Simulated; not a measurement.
Hs12+, 96 electrons, occupied as [Rn] 5f10.

All-electron calculation, scalar-relativistic Kohn-Sham, BLYP, spin-polarised, spherical densities, finite nucleus; open shells are filled with parallel spins first (spin-orbit coupling, left out, can overturn this in heavy ions); Fermi nuclear charge, rms radius 5.97 fm (estimated from 0.836 A^(1/3) + 0.57 fm). Program: a radial shooting solver on a logarithmic mesh with Libxc functionals.

Energy parts (hartree):
part                        energy
total                  -42483.9733
kinetic                 54578.9743
electron-nucleus      -110966.2888
Hartree                 14532.3044
exchange-correlation     -628.9632

Orbitals (lengths in bohr, moments of r in powers of bohr; r(max) is where P^2 peaks):
orbital  occ.  eigenvalue (hartree)   <1/r>    r(max)
1s up       1             -6407.565   170.6  0.005804
1s down     1             -6407.565   170.6  0.005804
2s up       1             -1287.817   40.31   0.03683
2s down     1             -1287.816   40.31   0.03683
2p up       3             -994.2291   29.84   0.03347
2p down     3             -994.2273   29.84   0.03347
3s up       1             -347.4872   14.50    0.1060
3s down     1             -347.4492   14.50    0.1060
3p up       3             -268.6943   11.65    0.1133
3p down     3             -268.6523   11.66    0.1133
3d up       5             -217.0029   10.56   0.09359
3d down     5             -216.9689   10.56   0.09359
4s up       1             -102.8309   6.356    0.2347
4s down     1             -102.8064   6.355    0.2347
4p up       3             -77.27125   5.271    0.2597
4p down     3             -77.25140   5.271    0.2597
4d up       5             -57.57933   4.731    0.2622
4d down     5             -57.55660   4.731    0.2622
4f up       7             -38.75988   4.382    0.2216
4f down     7             -38.72353   4.382    0.2217
5s up       1             -31.50880   3.002    0.4700
5s down     1             -31.40508   3.007    0.4695
5p up       3             -23.03562   2.499    0.5330
5p down     3             -22.90907   2.502    0.5325
5d up       5             -15.90731   2.144    0.5861
5d down     5             -15.77332   2.145    0.5855
5f up       7              -9.23779   1.749    0.6511
5f down     3              -9.11005   1.744    0.6510
6s up       1             -11.07841   1.422    0.9226
6s down     1             -10.98898   1.415    0.9245
6p up       3              -8.52901   1.169     1.082
6p down     3              -8.46798   1.162     1.086
6d up       0              -6.28416  0.9578     1.285
6d down     0              -6.24658  0.9514     1.291
7s up       0              -5.49138  0.7529     1.752
7s down     0              -5.46978  0.7505     1.759

The highest occupied level is 6p down at -230.43 eV. Summed over all electrons, <r^2> = 26.93 bohr^2, which gives a Langevin (diamagnetic) susceptibility term of -21.3 x 10^-6 cm^3/mol. The electron density at the nucleus is 2.822e+07 e/bohr^3 (large components only). For comparison, the ionisation energy in NIST's Atomic Spectra Database is 258 eV (theoretical). In exact Kohn-Sham theory the highest level is minus the ionisation energy, but local and semilocal functionals leave it too shallow, through self-interaction and a potential that decays too fast; potentials with the right tail come closer. Spin moment in Bohr magnetons: 4. The density falls to 0.001 e/bohr^3 at r = 2.37 bohr. The spin density at the nucleus is -39.9 e/bohr^3 (1s 0.1, 2s -9.7, 3s -65.3, 4s 59.6, 5s -161.2, 6s 136.6).

The calculation behind this needed 0.45 s of wall time on one thread (processor not recorded).
